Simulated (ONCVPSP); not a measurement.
neptunium (Np) ONCV: all-electron and pseudo phase curves

```
Element                 : Np
Generator               : ONCVPSP 4.0.1
Type                    : optimised norm-conserving Vanderbilt (ONCV)
Functional              : PBE
Relativity              : scalar-relativistic
Frozen core             : [Xe] 4f14 5d10
Valence charge          : 15
Reference configuration : 5f4 6s2 6p6 6d1 7s2
Partial waves           : 6s+7s: rc 2.35 bohr, ncon 4, nbas 9, qcut 5.8 1/bohr, 2 projectors; 6p: rc 2.30 bohr, ncon 5, nbas 9, qcut 4.9 1/bohr, 2 projectors, debl 0.4 Ha; 6d: rc 2.95 bohr, ncon 4, nbas 7, qcut 3 1/bohr, 1 projector; 5f: rc 1.40 bohr, ncon 3, nbas 8, qcut 13.2 1/bohr, local
Local potential         : the f channel
Core correction         : none
```

In the p channel the program set the typed energies aside and used -0.882, 0.250 Ha.

The phase is arctan(r·R′/R) of the radial function R(r), unwrapped; energies in Ha, scanned from -3 to 5 Ha. A pole is an energy at which the radial function vanishes at the test radius. The pseudo phase is shifted by a multiple of π to meet the all-electron one at the reference energy, and phase errors are pseudo minus all-electron; the curves can meet again beyond the range given. Levels narrower than the energy grid can be missing from the lists of poles. Where the grid stepped over a known ghost or core level, its pole and its step of π were put in at the level’s energy.

For each channel, where are the poles, and over which energies does the pseudopotential scatter like the atom?

| channel | radius (bohr) | reference energy (Ha) | poles, all-electron | poles, pseudo | unbroken range about the reference energy with phases within 0.05 rad | phase error 1 Ha above the reference energy (rad) |
| --- | --- | --- | --- | --- | --- | --- |
| s | 2.39 | -0.16 | -1.65, 3.21 | -1.65, 3.10 | below 4.2 | -0.002 |
| p | 2.33 | -0.88 | -0.32 | -2.45, -0.32, 4.93 | above -2.5 | +0.000 |
| d | 3.00 | -0.08 | 0.43, 3.46 | -1.28, 0.43, 3.42 | -1.3 to 1.4 | +0.006 |
| f | 1.42 | -0.16 | 1.59 | 1.62 | below 4.3 | +0.002 |

Note: ghosts flagged at negative energy: s at -270.8 eV, p at -66.8 eV, d at -34.9 eV; no localised positive-energy state flagged. A true bound ghost makes a file unfit for plane-wave use.

Phases in the d channel:

| E (Ha) | all-electron | pseudo |
| --- | --- | --- |
| -2.98 | 1.408 | 4.549 |
| -2.54 | 1.390 | 4.532 |
| -2.10 | 1.366 | 4.507 |
| -1.66 | 1.330 | 4.470 |
| -1.22 | 1.266 | 1.279 |
| -0.78 | 1.115 | 1.118 |
| -0.34 | 0.268 | 0.272 |
| 0.10 | -1.344 | -1.344 |
| 0.54 | -1.620 | -1.618 |
| 0.98 | -1.814 | -1.806 |
| 1.42 | -2.428 | -2.373 |
| 1.86 | -4.194 | -4.168 |
| 2.30 | -4.520 | -4.516 |
| 2.74 | -4.624 | -4.624 |
| 3.18 | -4.683 | -4.685 |
| 3.62 | -4.729 | -4.734 |
| 4.06 | -4.776 | -4.787 |
| 4.50 | -4.841 | -4.875 |
| 4.94 | -4.987 | -5.180 |

The phases are scanned on a grid, which can step over a narrow ghost, so a range of agreement may be shorter than given.

Cost: the ONCVPSP run behind this needed 4.1 s (wall time) on one thread (processor not recorded).
